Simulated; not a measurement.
`[SiH3]C1N[SiH2]1` + `N=C[O][AlH2]` → `[AlH2][O]/C=N\[SiH3]` + `C1N[SiH2]1`  (ligand exchange at the Si–C bond)

Gas-phase electronic energies from the program, PBE0-D4/def2-TZVP geometries. CCSD(T)/CBS adds triple-zeta CCSD(T) − MP2 to the extrapolated MP2 energy (def2 sets, frozen cores). Functionals use def2-TZVPP. B3LYP here is the variant with VWN-RPA as its local correlation; programs differ in this. One conformer a species, not always the lowest.

| level | ΔE (kJ/mol) | difference from CCSD(T)/CBS |
| --- | --- | --- |
| PBE-D4 | -34.3 | 3.7 |
| B3LYP-D4 | -43.1 | -5.1 |
| ωB97X-V | -40.9 | -2.9 |
| PBE | -35.9 | 2.1 |
| r2SCAN | -40.7 | -2.7 |
| HF/def2-QZVPP | -54.5 | -16.5 |
| MP2/def2-QZVPP | -41.2 | -3.2 |
| SCS-MP2/def2-QZVPP | -43.0 | -5.0 |
| MP2/CBS(def2) | -40.7 | -2.7 |
| CCSD/CBS(def2) | -39.9 | -1.9 |
| CCSD(T)/CBS | -38.0 | 0 |

Largest T1 diagnostic among the species: 0.015.

In def2-TZVPP, CCSD(T) changes the Hartree–Fock value by +15.4 kJ/mol (the triples alone add +2.0 kJ/mol) and MP2 changes it by +12.6 kJ/mol.

CCSD(T)/CBS has its own doubt, a few kJ/mol and more with outer-core shells, so smaller differences from it don't rank the levels.

Wall-clock times of runs on species here (8 to 11 atoms): PBE-D4/def2-TZVPP single point (4 runs), 2.1 to 4.9 s each; CCSD(T)/def2-TZVPP single point (4 runs), 26 s to 5.7 min each. They ran on 2 to 4 threads of various AMD EPYC and Arm Neoverse processors. The hosts were shared with other jobs. The program was a development build.
